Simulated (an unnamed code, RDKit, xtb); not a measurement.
System: dichlorosilane, sum formula SiH$_{2}$Cl$_{2}$ (charge 0, singlet). SMILES: Cl[SiH2]Cl

Atoms: Si1, Cl2, Cl3, H4, H5. Bonds: Si1-Cl2, Si1-Cl3, Si1-H4, Si1-H5.

Optimised bond lengths (Å) and angles (degrees) at several levels: GFN-FF with xtb; MMFF94 with RDKit; PBE/def2-TZVP with the unnamed code; r2SCAN/def2-TZVP with the unnamed code; B3LYP-D3(BJ)/def2-TZVP with the unnamed code; PBE0/def2-TZVP with the unnamed code; wB97X-V/def2-TZVP with the unnamed code.

```csv
coordinate,GFN-FF,MMFF94,PBE/def2-TZVP,r2SCAN/def2-TZVP,B3LYP-D3(BJ)/def2-TZVP,PBE0/def2-TZVP,wB97X-V/def2-TZVP
Si1-Cl2,2.091,2.043,2.057,2.043,2.052,2.041,2.040
Si1-H4,1.477,1.485,1.486,1.474,1.470,1.475,1.473
Cl2-Si1-Cl3,106.9,106.0,110.5,110.2,110.1,110.2,109.9
Cl2-Si1-H4,107.9,109.3,108.4,108.5,108.5,108.5,108.6
H4-Si1-H5,117.8,113.3,112.8,112.6,112.8,112.8,112.7
```
